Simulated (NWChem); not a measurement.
System: AlH₄OCl; SMILES of its parts O.[AlH2][Cl]

Parts of the log:

```
             Northwest Computational Chemistry Package (NWChem) 7.3.0
             --------------------------------------------------------

                             Geometry "geometry" -> ""
                             -------------------------

 Output coordinates in angstroms (scale by  1.889725989 to convert to a.u.)

  No.       Tag          Charge          X              Y              Z
 ---- ---------------- ---------- -------------- -------------- --------------
    1 Al                  13.0000     0.83318700    -0.50007400    -0.06450400
    2 H                    1.0000     1.61325600    -0.59586600    -1.43922600
    3 H                    1.0000     1.44478200    -0.99863900     1.31893400
    4 Cl                  17.0000    -0.57326000     1.14287600     0.08337200
    5 O                    8.0000    -0.68795800    -1.80696800    -0.22217600
    6 H                    1.0000    -1.47613600    -1.23614000    -0.19794000
    7 H                    1.0000    -0.76943200    -2.43432900     0.50960200

 Effective nuclear repulsion energy (a.u.)     144.2988871638

                              NWChem Property Module
                              ----------------------

                                 NWChem DFT Module
                                 -----------------

 Summary of "ao basis" -> "ao basis" (spherical)
 ------------------------------------------------------------------------------
       Tag                 Description            Shells   Functions and Types
 ---------------- ------------------------------  ------  ---------------------
 Al                        def2-svpd                10       24   5s3p2d
 H                         def2-svpd                 4        8   2s2p
 Cl                        def2-svpd                11       27   5s4p2d
 O                         def2-svpd                 9       23   4s3p2d

            General Information
            -------------------
          SCF calculation type: DFT
          Wavefunction type:  closed shell.
          No. of atoms     :     7
          No. of electrons :    42
           Alpha electrons :    21
            Beta electrons :    21
          Charge           :     0
          Spin multiplicity:     1
          Use of symmetry is: off; symmetry adaption is: off
          Maximum number of iterations: 150
          AO basis - number of functions:   106
                     number of shells:    46
          Convergence on energy requested:  1.00D-06
          Convergence on density requested:  1.00D-05
          Convergence on gradient requested:  5.00D-04

              XC Information
              --------------
                         PBE0 Method XC Functional
                     Hartree-Fock (Exact) Exchange  0.250
          PerdewBurkeErnzerhof Exchange Functional  0.750
            Perdew 1991 LDA Correlation Functional  1.000 local
           PerdewBurkeErnz. Correlation Functional  1.000 non-local

             Grid Information
             ----------------
          Grid used for XC integration:  medium
          Radial quadrature: Mura-Knowles
          Angular quadrature: Lebedev.
          Tag              B.-S. Rad. Rad. Pts. Rad. Cut. Ang. Pts.
          ---              ---------- --------- --------- ---------
          Al                  1.25       88          11.0       590
          H                   0.35       45          12.0       434
          Cl                  1.00       88          12.0       590
          O                   0.60       49          12.0       434
          Grid pruning is: on
          Number of quadrature shells:   405
          Spatial weights used:  Erf1

      Superposition of Atomic Density Guess
      -------------------------------------

 Sum of atomic energies:        -777.81265653

      Non-variational initial energy
      ------------------------------

 Total energy =    -778.460711
 1-e energy   =   -1363.073668
 2-e energy   =     440.314070
 HOMO         =      -0.349657
 LUMO         =       0.018841

   convergence    iter        energy       DeltaE   RMS-Dens  Diis-err
 ---------------- ----- ----------------- --------- --------- ---------
 d= 0,ls=0.0,diis     1   -779.6872025482 -9.24D+02  9.52D-03  3.63D-01
 d= 0,ls=0.0,diis     2   -779.7074648355 -2.03D-02  4.25D-03  1.90D-01
 d= 0,ls=0.0,diis     3   -779.7263154035 -1.89D-02  8.47D-04  2.22D-02
 d= 0,ls=0.0,diis     4   -779.7283205487 -2.01D-03  3.22D-04  1.47D-03
 d= 0,ls=0.0,diis     5   -779.7284782178 -1.58D-04  7.55D-05  7.00D-05
  Resetting Diis
 d= 0,ls=0.0,diis     6   -779.7284870210 -8.80D-06  8.92D-06  6.21D-07
 d= 0,ls=0.0,diis     7   -779.7284870988 -7.78D-08  3.55D-06  6.57D-08

         Total DFT energy =     -779.728487098814
      One electron energy =    -1365.592995737316
           Coulomb energy =      498.192260435306
    Exchange-Corr. energy =      -56.626638960641
 Nuclear repulsion energy =      144.298887163838

 Numeric. integr. density =       42.000004677661

                       DFT Final Molecular Orbital Analysis
                       ------------------------------------

 Vector   19  Occ=2.000000D+00  E=-3.358087D-01
              MO Center= -8.0D-02,  6.4D-01, -9.2D-02, r^2= 2.8D+00
   Bfn.  Coefficient  Atom+Function         Bfn.  Coefficient  Atom+Function
  ----- ------------  ---------------      ----- ------------  ---------------
    54      0.503775  4 Cl pz                51      0.384198  4 Cl pz
    48      0.223730  4 Cl pz                25     -0.174496  2 H  s
    11      0.145875  1 Al pz                26     -0.116821  2 H  s
    33      0.102519  3 H  s                 53     -0.098604  4 Cl py
     8     -0.094172  1 Al pz                57      0.089922  4 Cl pz

 Vector   20  Occ=2.000000D+00  E=-3.274587D-01
              MO Center= -4.0D-01,  8.2D-01,  8.0D-02, r^2= 2.2D+00
   Bfn.  Coefficient  Atom+Function         Bfn.  Coefficient  Atom+Function
  ----- ------------  ---------------      ----- ------------  ---------------
    52      0.482676  4 Cl px                49      0.366381  4 Cl px
    53      0.316920  4 Cl py                50      0.237775  4 Cl py
    46      0.213138  4 Cl px                47      0.138776  4 Cl py
    71      0.118739  5 O  s                 73      0.108893  5 O  py
     3     -0.098783  1 Al s                  4     -0.098432  1 Al s

 Vector   21  Occ=2.000000D+00  E=-2.902484D-01
              MO Center=  9.2D-01, -3.1D-01, -5.0D-02, r^2= 3.8D+00
   Bfn.  Coefficient  Atom+Function         Bfn.  Coefficient  Atom+Function
  ----- ------------  ---------------      ----- ------------  ---------------
    54      0.328891  4 Cl pz                25      0.292268  2 H  s
    33     -0.284604  3 H  s                 51      0.245227  4 Cl pz
    11     -0.206151  1 Al pz                34     -0.205747  3 H  s
    26      0.196995  2 H  s                 48      0.141511  4 Cl pz
    14     -0.138405  1 Al pz                 8      0.126237  1 Al pz

 Vector   22  Occ=0.000000D+00  E=-3.183602D-02
              MO Center= -8.5D-01, -2.0D+00,  3.5D-01, r^2= 5.7D+00
   Bfn.  Coefficient  Atom+Function         Bfn.  Coefficient  Atom+Function
  ----- ------------  ---------------      ----- ------------  ---------------
     5      0.815247  1 Al s                 71      0.804265  5 O  s
    78     -0.499286  5 O  px                45     -0.312080  4 Cl s
   100     -0.313529  7 H  s                 80      0.282197  5 O  pz
    12     -0.274075  1 Al px                 4     -0.263322  1 Al s
    79     -0.256274  5 O  py                69     -0.249619  5 O  s

 Vector   23  Occ=0.000000D+00  E= 9.701223D-03
              MO Center=  6.7D-01,  9.6D-02,  8.5D-02, r^2= 7.6D+00
   Bfn.  Coefficient  Atom+Function         Bfn.  Coefficient  Atom+Function
  ----- ------------  ---------------      ----- ------------  ---------------
     5      0.729677  1 Al s                 78     -0.459808  5 O  px
    20      0.424304  1 Al d -2              71     -0.330283  5 O  s
    92     -0.289130  6 H  s                 44     -0.233820  4 Cl s
    55     -0.219030  4 Cl px                45      0.213751  4 Cl s
    10      0.211428  1 Al py                43     -0.191476  4 Cl s

 Vector   24  Occ=0.000000D+00  E= 3.325291D-02
              MO Center=  2.2D+00, -1.1D+00, -3.7D-02, r^2= 7.8D+00
   Bfn.  Coefficient  Atom+Function         Bfn.  Coefficient  Atom+Function
  ----- ------------  ---------------      ----- ------------  ---------------
     5      2.914260  1 Al s                  4     -2.022444  1 Al s
    45     -1.262917  4 Cl s                 22     -0.508986  1 Al d  0
    71     -0.448950  5 O  s                 13      0.413581  1 Al py
    78      0.281500  5 O  px                92      0.275232  6 H  s
    20     -0.235512  1 Al d -2              26      0.205010  2 H  s

     Multipole analysis of the density
     ---------------------------------

     L   x y z        total         alpha         beta         nuclear
     -   - - -        -----         -----         ----         -------
     0   0 0 0     -0.000000    -21.000000    -21.000000     42.000000

     1   1 0 0     -0.873886      2.969461      2.969461     -6.812808
     1   0 1 0     -1.425939      5.705284      5.705284    -12.836508
     1   0 0 1      0.300402      1.101929      1.101929     -1.903457

     2   2 0 0    -23.936664    -58.139604    -58.139604     92.342544
     2   1 1 0      4.602016     11.792393     11.792393    -18.982769
     2   1 0 1     -0.237059      1.318055      1.318055     -2.873169
     2   0 2 0    -21.425816   -118.529016   -118.529016    215.632216
     2   0 1 1     -1.795621     -7.674749     -7.674749     13.553877
     2   0 0 2    -27.600950    -22.151383    -22.151383     16.701815

 *** CALLING NEW AORESP DRIVER FOR CLOSED AND OPEN SHELLS ***
 Entering AOResponse driver routine

--------------------------------------------------------------------------------

          -----------------------------------------------
          Solving response equations for perturbing field
          -----------------------------------------------

 number of frequencies:     1
 frequency in a.u.:  0.0000000E+00
 Perturbing field: electric
 Using El. Dipole Length Gauge

 Setting up CPKS with frequency omega =      0.00000000 a.u.

 STATIC response

                                NWChem CPHF Module
                                ------------------

  scftype          =     RHF
  nclosed          =       21
  nopen            =        0
  variables        =     1785
  # of vectors     =        3
  tolerance        = 0.10D-03
  level shift      = 0.00D+00
  max iterations   =       50
  max subspace     =       30

 SCF residual:    2.8951440848847714E-004

Iterative solution of linear equations
  No. of variables     1785
  No. of equations        3
  Maximum subspace       30
        Iterations       50
       Convergence  1.0D-04

   iter   nsub   residual    time
   ----  ------  --------  ---------
     1      3    2.05D+00      25.2
     2      6    8.28D-01      33.8
     3      9    4.08D-01      42.1
     4     12    5.57D-02      49.3
     5     15    2.67D-03      58.0
     6     18    7.61D-04      65.7
     7     21    7.66D-05      72.7

 Electric Dipole Response Matrix (nonzero elements):

              1        2        3
    1   51.5882  -3.4604  -0.7969
    2   -3.4605  53.6245  -0.7161
    3   -0.7969  -0.7160  47.8905

 ------------------------------------------
 average:        51.03438 + I       0.00000

 DFT Linear Response polarizability / au
 Frequency  =       0.0000000 / au
              X              Y              Z
 -----------------------------------------------
 X      51.5882157     -3.4604378     -0.7968771
 Y      -3.4604758     53.6244607     -0.7161034
 Z      -0.7969178     -0.7160276     47.8904558
 -----------------------------------------------
 Eigenvalues =      49.6469417     56.2145715     47.2416190
 Isotropic   =      51.0343774
 Anisotropic =       8.0446633
 -----------------------------------------------

 Magnetic Dipole Response Matrix (nonzero elements):

 Exiting AOResponse driver routine
```

Level: PBE0/def2-SVPD. The geometry was optimised at PBE0/def2-SVP.

**Question.** Write an input that gives this output.

**Answer.** This is not unique; one that fits is the input that was run:
```
start job
memory heap 200 mb stack 900 mb global 1100 mb
geometry units angstroms noautosym nocenter noautoz
  Al     0.833187    -0.500074    -0.064504
  H      1.613256    -0.595866    -1.439226
  H      1.444782    -0.998639     1.318934
  Cl    -0.573260     1.142876     0.083372
  O     -0.687958    -1.806968    -0.222176
  H     -1.476136    -1.236140    -0.197940
  H     -0.769432    -2.434329     0.509602
end
basis spherical
  Al library def2-svpd
  H library def2-svpd
  Cl library def2-svpd
  O library def2-svpd
end
dft
  xc pbe0
  iterations 150
end
property
  response 1 0.0
end
task dft property
```
